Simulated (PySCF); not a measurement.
AtBr₂⁻: from structure and modes to constants

Method: PBE0 in PySCF with At def2-TZVPD with ECP60, Br def2-TZVPD; scalar-relativistic core potentials, no spin–orbit coupling; density-fitted integrals.

The singlet minimum has D∞h symmetry. Masses (u): At 209.98713, Br 78.91834.

```xyz
3
charge -1 multiplicity 1, angstrom
At    0.0000    0.0000    0.0000
Br    2.7934    0.0000    0.0000
Br   -2.7934    0.0000    0.0000
```

Harmonic wavenumbers (cm⁻¹): 62.3 (πu, ×2), 159.6 (σg+, ×1), 161.7 (σu+, ×1).

Find the principal moments of inertia and the rotational constants. What kind of rotor is it?

About the centre of mass I = 1231.6 u Å². With B = 16.8576/I this gives 0.01369 cm⁻¹. The molecule is linear.

What is the harmonic zero-point energy?

Half the sum of all 4 wavenumbers, 446/2 = 223 cm⁻¹, which is 2.7 kJ/mol (1 cm⁻¹ = 0.0119627 kJ/mol).

Find the vibrational entropy and heat capacity at 298.15 K.

With u = 1.43878 ω/T, each mode gives S = R[u/(eᵘ−1) − ln(1−e⁻ᵘ)] and C = R u² eᵘ/(eᵘ−1)².
```
 ω (cm⁻¹)      u  S (J/(mol K))  C (J/(mol K))
62.3 (×2)  0.301          18.33           8.25
    159.6  0.770          10.69           7.92
    161.7  0.780          10.59           7.91
```
The sums over all modes are S = 57.9 and C = 32.3 J/(mol K); the softest mode gives 32 % of the entropy (each member, where degenerate).

Give the standard entropy (298.15 K, 1 bar) by its translational, rotational, vibrational and spin parts, and Cp.

Sackur–Tetrode with M = 367.82 u gives 182.5; rotation with symmetry number 2 gives 82.6; vibration 57.9; spin R ln 1 = 0.0. The total is 323.1 J/(mol K), and Cp = 7/2 R + 32.3 = 61.4 J/(mol K).

Find the bond force constant k and the stretch–stretch coupling k′ of the valence force field.

For linear XMX, 4π²c²ω(σg)² = (k + k′)/mX and 4π²c²ω(σu)² = (k − k′)(1 + 2mX/mM)/mX. So k + k′ = 1.185 and k − k′ = 0.694 mdyn/Å, giving k = 0.939 and k′ = 0.245 mdyn/Å.

Other isomers or separated fragments may lie lower. The lowest empty level of this anion is unbound, so it and the gap depend on the basis. With an element this heavy the missing spin–orbit coupling can shift these numbers.

Cost: the PySCF run behind this (3 atoms in its input) needed 30 s on 8 threads (processor not recorded).
